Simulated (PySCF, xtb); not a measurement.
In(F)(Cl)2(SH2) (Cl2FH2InS), SMILES S.[F][In]([Cl])[Cl] (of its parts, which are bonded in the computed structure), neutral, multiplicity 1.

GFN2-xTB (xtb 6.7.1) at its own geometry gives an orbital gap of 3.46 eV and a dipole moment of 3.01 D.

Geometry: B3LYP-D3(BJ)/def2-SVP. The structure was generated by enumeration; whether it is a known compound was not checked. The def2 effective core potentials stand for the cores of In; spin–orbit coupling is left out.

Q: What does ωB97X/def2-TZVP in PySCF give? (The exact figures need the calculation; the answer reports its results.)

A: gap 11.06 eV (levels -11.52 and -0.47 eV), dipole 3.85 D.
